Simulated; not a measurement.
Program: an electronic-structure code. Geometries: PBE0-D4/def2-TZVP. ΔE: electronic, gas phase. CBS: MP2 limit from def2 TZ/QZ plus the TZ coupled-cluster correction, frozen cores. Functionals use def2-TZVPP. HSE06 is defined as in plane-wave codes. Each species was taken in one conformer, which may not be the lowest.

Consider the isomerisation: `C=C(F)C(F)=C(F)F` → `F/C=C(/F)C=C(F)F`.

Is it downhill or uphill in electronic energy at CCSD(T)/CBS, and by how much? (Best estimate.)

The program gave: Downhill: ΔE = -3.6 kcal/mol.

What do these levels give: B97M-V, r2SCANh-D4, r2SCAN, r2SCAN0, HSE06, CCSD(T)/def2-SVP? (An estimate is asked.)

Computed: B97M-V -3.3, r2SCANh-D4 -3.7, r2SCAN -3.7, r2SCAN0 -3.8, HSE06 -4.1, CCSD(T)/def2-SVP -4.3 kcal/mol.

Largest T1 diagnostic among the species: 0.013.

Leaving LDA and LC-ωPBE aside and taking each functional with its dispersion term where it has one, the values, not all of them listed here, spread over 0.7 kcal/mol, from PBE-QIDH to B97M-V.

Wall times of runs on species here (10 atoms): LC-wPBE/def2-TZVPP single point (2 runs), 1.8 to 1.9 s each; CCSD(T)/def2-TZVPP single point (2 runs), 5.4 to 5.9 min each. They ran on 8 threads of Arm Neoverse V1 or Arm Neoverse V2. The hosts were shared, so the times are rough. The program was a development build.
